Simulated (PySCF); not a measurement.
Isomers of C5H11NSi2, mass 141.043 u with the commonest isotopes. Method: PBE0/pcSseg-1 in PySCF (dipole) on a GFN2-xTB geometry, gas phase. One conformer each, none proved a minimum here; rigid rotors.

**Question.** Order these by rotational constant B, smallest first.
A. `[CH3:1][NH:2][SiH:3]1[CH:4]=[CH:5][SiH2:6][CH:7]=[CH:8]1` with C1–N2–Si3–C4 -174°, N2–Si3–C4–C5 -145°, C4–C5–Si6–C7 16°, C5–Si6–C7–C8 -18°, N2–Si3–C8–C7 137°
B. `[N:1]#[C:2][C@H:3]1[CH2:4][Si@H:5]([CH2:6][SiH3:7])[CH2:8]1` with C4–Si5–C6–Si7 70°
C. `[CH2:1]=[CH:2][CH2:3][CH2:4][SiH2:5][SiH2:6][C:7]#[N:8]` with C1–C2–C3–C4 -120°, C2–C3–C4–Si5 58°, C3–C4–Si5–Si6 52°, C4–Si5–Si6–C7 20°
D. `[N:1]#[C:2][CH2:3]/[C:4](=[CH:5]/[SiH3:6])[CH2:7][SiH3:8]` with C2–C3–C4–C5 -115°, C3–C4–C7–Si8 81°
E. `[CH2:1]=[CH:2][SiH2:3][N:4]([SiH3:5])[C:6]1=[CH:7][CH2:8]1` with C1–C2–Si3–N4 -4°, C2–Si3–N4–Si5 91°, Si3–N4–C6–C7 172°
F. `[CH3:1]/[CH:2]=[CH:3]\[Si@@H:4]1[CH:5]=[CH:6][SiH2:7][NH:8]1` with C2–C3–Si4–C5 55°

**Answer.** B (592.7 MHz), A (872.2 MHz), D (942.2 MHz), C (967.0 MHz), F (1039 MHz), E (1205 MHz).

**Question.** Order these by radius of gyration √(Σ m r²/M), largest first.
A. `[CH2:1]=[CH:2][SiH2:3][N:4]([SiH3:5])[C:6]1=[CH:7][CH2:8]1` with C1–C2–Si3–N4 -4°, C2–Si3–N4–Si5 91°, Si3–N4–C6–C7 172°
B. `[CH3:1]/[CH:2]=[CH:3]\[Si@@H:4]1[CH:5]=[CH:6][SiH2:7][NH:8]1` with C2–C3–Si4–C5 55°
C. `[CH:1]#[C:2][CH2:3][C@@H:4]1[CH2:5][SiH2:6][Si@H:7]1[NH2:8]` with C2–C3–C4–C5 -63°, Si6–Si7–N8–H 45° and -93°, C3–C4–C5–Si6 -141°, C4–C5–Si6–Si7 13°, C5–Si6–Si7–N8 -116°, C3–C4–Si7–Si6 136°
D. `[CH2:1]=[CH:2][CH2:3][CH2:4][SiH2:5][SiH2:6][C:7]#[N:8]` with C1–C2–C3–C4 -120°, C2–C3–C4–Si5 58°, C3–C4–Si5–Si6 52°, C4–Si5–Si6–C7 20°
E. `[N:1]#[C:2][CH2:3]/[C:4](=[CH:5]/[SiH3:6])[CH2:7][SiH3:8]` with C2–C3–C4–C5 -115°, C3–C4–C7–Si8 81°
F. `[N:1]#[C:2][C@H:3]1[CH2:4][Si@H:5]([CH2:6][SiH3:7])[CH2:8]1` with C4–Si5–C6–Si7 70°

**Answer.** F (2.572 Å), E (2.430 Å), C (2.341 Å), D (2.255 Å), A (2.144 Å), B (2.094 Å).

**Question.** Order these by rotational constant A, smallest first.
A. `[CH:1]#[C:2][CH2:3][C@@H:4]1[CH2:5][SiH2:6][Si@H:7]1[NH2:8]` with C2–C3–C4–C5 -63°, Si6–Si7–N8–H 45° and -93°, C3–C4–C5–Si6 -141°, C4–C5–Si6–Si7 13°, C5–Si6–Si7–N8 -116°, C3–C4–Si7–Si6 136°
B. `[CH3:1]/[CH:2]=[CH:3]\[Si@@H:4]1[CH:5]=[CH:6][SiH2:7][NH:8]1` with C2–C3–Si4–C5 55°
C. `[CH2:1]=[CH:2][CH2:3][CH2:4][SiH2:5][SiH2:6][C:7]#[N:8]` with C1–C2–C3–C4 -120°, C2–C3–C4–Si5 58°, C3–C4–Si5–Si6 52°, C4–Si5–Si6–C7 20°
D. `[N:1]#[C:2][C@H:3]1[CH2:4][Si@H:5]([CH2:6][SiH3:7])[CH2:8]1` with C4–Si5–C6–Si7 70°
E. `[N:1]#[C:2][CH2:3]/[C:4](=[CH:5]/[SiH3:6])[CH2:7][SiH3:8]` with C2–C3–C4–C5 -115°, C3–C4–C7–Si8 81°
F. `[CH3:1][NH:2][SiH:3]1[CH:4]=[CH:5][SiH2:6][CH:7]=[CH:8]1` with C1–N2–Si3–C4 -174°, N2–Si3–C4–C5 -145°, C4–C5–Si6–C7 16°, C5–Si6–C7–C8 -18°, N2–Si3–C8–C7 137°

**Answer.** E (1466 MHz), C (1591 MHz), A (2154 MHz), B (2256 MHz), F (3081 MHz), D (4420 MHz).

| SMILES | point group | Ia (u·Å²) | Ib (u·Å²) | Ic (u·Å²) | κ | μa (D) | μb (D) | μc (D) |
| --- | --- | --- | --- | --- | --- | --- | --- | --- |
| N#CC/C(=C/[SiH3])C[SiH3] | C1 | 344.67 | 536.36 | 785.29 | -0.27 | 2.29 | 1.30 | 2.06 |
| N#C[C@H]1C[Si@H](C[SiH3])C1 | C1 | 114.34 | 852.74 | 898.30 | -0.98 | 4.20 | 1.42 | 1.82 |
| C=CCC[SiH2][SiH2]C#N | C1 | 317.59 | 522.60 | 594.50 | -0.68 | 2.09 | 2.65 | 1.04 |
| CN[SiH]1C=C[SiH2]C=C1 | C1 | 164.03 | 579.44 | 705.35 | -0.87 | 0.85 | 0.29 | 1.05 |
| C/C=C\[Si@@H]1C=C[SiH2]N1 | C1 | 224.03 | 486.32 | 526.97 | -0.88 | 0.72 | 0.79 | 0.08 |
| C=C[SiH2]N([SiH3])C1=CC1 | C1 | 319.73 | 419.30 | 557.12 | -0.11 | 0.86 | 0.88 | 0.36 |
| C#CC[C@@H]1C[SiH2][Si@H]1N | C1 | 234.64 | 568.88 | 742.06 | -0.72 | 1.58 | 0.66 | 0.71 |

Run times: 7 timed runs behind this (PBE0/pcSseg-1 NMR shielding; inputs of 19 atoms) took 36 to 87 s of wall time each (median 64 s), on one thread of Arm Neoverse N1 or Arm Neoverse V1 (where recorded). Some hosts were shared, so the times are rough.
